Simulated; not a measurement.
Basis sets compared for cyclo-(Cl2GeNMe)2 (C2H6Cl4Ge2N2). The state is a singlet with charge 0. Geometry PBE-D4/def2-SVP. The program on 2 threads of AMD EPYC 7R13 on a shared host and a share (18 GiB) of an NVIDIA H100 80GB HBM3; times are rough, and most runs start from earlier orbitals.

```csv
atom,x (Å),y (Å),z (Å)
Ge1,1.057,-0.702,-0.415
Cl2,0.995,-2.467,-1.671
Cl3,3.150,-0.324,-0.012
N4,-0.110,-0.776,1.024
C5,-0.587,-1.938,1.756
Ge6,-1.061,0.695,0.417
Cl7,-1.088,2.471,1.654
Cl8,-3.131,0.256,-0.050
N9,0.149,0.806,-0.974
C10,0.591,1.944,-1.759
H11,-1.233,-2.613,1.152
H12,0.272,-2.531,2.132
H13,-1.166,-1.616,2.646
H14,0.271,2.896,-1.285
H15,1.700,1.974,-1.820
H16,0.189,1.922,-2.795
```

Single mean-field runs in def2-TZVP are fitted with def2-universal-jkfit.

Binding counts from free atoms (Ge triplet, Cl doublet, N quartet, C triplet, H doublet) in the same basis, without a counterpoise term.

```csv
level,functions,energy (Eh),HOMO (eV),LUMO (eV),binding per atom (eV),wall time
PBE-D4/def2-SVP,222,-6181.5164,-5.88,-2.69,3.77,6.5 s
PBE0-D4/def2-SVP,222,-6181.7931,-7.35,-1.79,3.69,12 s
```

(1) Estimate the rows for PBE-D4/def2-TZVP (with forces), PBE0-D4/def2-TZVP.

Answers

(1) 
| level | functions | energy (Eh) | HOMO (eV) | LUMO (eV) | binding per atom (eV) | wall time |
| --- | --- | --- | --- | --- | --- | --- |
| PBE-D4/def2-TZVP (with forces) | 404 | -6182.8940 | -6.09 | -2.95 | 3.75 | 2.4 s |
| PBE0-D4/def2-TZVP | 404 | -6183.1604 | -7.49 | -2.02 | 3.67 | 2.4 s |
